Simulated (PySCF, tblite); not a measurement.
Isomers of C6H15PS, one GFN2-xTB conformer each. Single-point energies are computed at PBE0/pcSseg-1 (PySCF, gas phase, no added dispersion term), electronic only.

Question: Rank them by PBE0/pcSseg-1 energy, lowest first (kJ/mol).
A. `[CH3:1][CH2:2][CH2:3][CH2:4][P@H:5](=[S:6])[CH2:7][CH3:8]` with C1–C2–C3–C4 -178°, C2–C3–C4–P5 -62°, C3–C4–P5–S6 -44°, C4–P5–C7–C8 -173°
B. `[CH3:1][CH2:2][P:3]([CH2:4][CH3:5])[CH2:6][S:7][CH3:8]` with C1–C2–P3–C4 -70°, C2–P3–C4–C5 -47°, C2–P3–C6–S7 165°, P3–C6–S7–C8 64°
C. `[CH3:1][CH:2]([CH3:3])[CH2:4][P:5]([CH3:6])([CH3:7])=[S:8]` with C1–C2–C4–P5 -65°, C2–C4–P5–C6 -155°

Answer: C (0.0), A (42.8), B (132.3).

GFN2-xTB itself gives, in the same order: 0.0, 8.8, 144.3. Both levels put the same isomer lowest; measured from each level's own lowest isomer, the values differ by up to 34.0 kJ/mol (CCCC[P@H](=S)CC: 8.8 against 42.8).

Which frontier levels, dipoles and rotational constants go with these structures?

```csv
SMILES,"HOMO (eV, PBE0/pcSseg-1)",LUMO (eV),dipole (D),"A, B, C (MHz)"
CC(C)CP(C)(C)=S,-6.32,0.89,4.49,"1891, 915.8, 848.2"
CCCC[P@H](=S)CC,-6.52,0.69,4.27,"2491, 716.2, 626.7"
CCP(CC)CSC,-6.13,0.86,1.24,"2247, 811.7, 702.9"
```

What happens when harmonic zero-point energies from GFN2-xTB frequencies are added?

```json
{"SMILES": "CC(C)CP(C)(C)=S", "ZPE (kJ/mol)": "515.5", "electronic (kJ/mol)": "0.0", "with ZPE (kJ/mol)": "0.0"}
{"SMILES": "CCCC[P@H](=S)CC", "ZPE (kJ/mol)": "517.2", "electronic (kJ/mol)": "42.8", "with ZPE (kJ/mol)": "44.5"}
{"SMILES": "CCP(CC)CSC", "ZPE (kJ/mol)": "513.6", "electronic (kJ/mol)": "132.3", "with ZPE (kJ/mol)": "130.4"}
```

The zero-point energies span 3.6 kJ/mol. The order is unchanged.

Wall time of the runs with 23 atoms in the input, where recorded: PBE0/pcSseg-1 NMR shielding in PySCF (3 runs), 46 to 55 s each. They ran on one thread of Arm Neoverse V1 or Intel Xeon Platinum 8488C (where recorded). The times give a sense of scale. Some hosts were shared, so the times are rough.
